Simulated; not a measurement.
Results of a calculation; reference values are marked as such.
Species: the mercury ion Hg4+. Configuration: [Xe] 4f14 5d8.

Level of theory: Dirac Kohn-Sham, BLYP, spin-unpolarised, spherical densities, point nucleus; open shells are shared between the two j in proportion to 2j + 1 (a radial shooting solver on a logarithmic mesh with Libxc functionals).

Energy parts (hartree):
total: -19658.9841
kinetic: 22692.4283
electron-nucleus: -49467.5759
Hartree: 7489.2701
exchange-correlation: -373.1066

Orbitals (lengths in bohr, moments of r in powers of bohr; <r^-3> diverges for s and p1/2):
orbital,occ.,eigenvalue (hartree),<r^-3>,<1/r>,<r^4>,small-component weight
1s1/2,2,-3054.143,-,97.68,3.990e-07,9.27e-02
2s1/2,2,-542.3904,-,24.05,0.00005782,2.13e-02
2p1/2,2,-520.3992,-,23.99,0.00003429,2.14e-02
2p3/2,4,-448.7876,21440,19.41,0.00005384,1.89e-02
3s1/2,2,-130.1189,-,8.821,0.002098,7.12e-03
3p1/2,2,-120.2328,-,8.731,0.001826,7.06e-03
3p3/2,4,-104.3706,5011,7.537,0.002546,6.36e-03
3d3/2,4,-88.03610,876.6,7.436,0.001682,6.24e-03
3d5/2,6,-84.63790,723.3,7.166,0.001858,6.05e-03
4s1/2,2,-30.05975,-,3.737,0.04678,2.43e-03
4p1/2,2,-25.82485,-,3.626,0.04976,2.33e-03
4p3/2,4,-21.99276,1214,3.212,0.06866,2.06e-03
4d3/2,4,-15.08070,191.3,3.011,0.08115,1.86e-03
4d5/2,6,-14.36645,154.2,2.917,0.08941,1.79e-03
5s1/2,2,-6.18153,-,1.533,1.174,6.31e-04
4f5/2,6,-5.46951,32.74,2.555,0.1534,1.42e-03
4f7/2,8,-5.31518,31.08,2.518,0.1623,1.39e-03
5p1/2,2,-4.77395,-,1.410,1.617,5.47e-04
5p3/2,4,-4.08450,215.6,1.262,2.321,4.66e-04
5d3/2,3.2,-2.14439,22.37,0.9878,6.518,2.96e-04
5d5/2,4.8,-2.06280,17.69,0.9556,7.327,2.79e-04

The highest occupied level is 5d5/2 at -56.132 eV. For comparison, the ionisation energy in NIST's Atomic Spectra Database is 61.2 eV (measured). In exact Kohn-Sham theory the highest level is minus the ionisation energy, but local and semilocal functionals leave it too shallow, through self-interaction and a potential that decays too fast; potentials with the right tail come closer. The density falls to 0.001 e/bohr^3 at r = 3.09 bohr. Summed over all electrons, <r^2> = 34.02 bohr^2, which gives a Langevin (diamagnetic) susceptibility term of -26.9 x 10^-6 cm^3/mol.

Beside tabulated values, note that spin-unpolarised runs miss the spin-polarisation part of the exchange energy of open shells.

Run time: the run behind this took 0.16 s of wall time on one thread (processor not recorded).
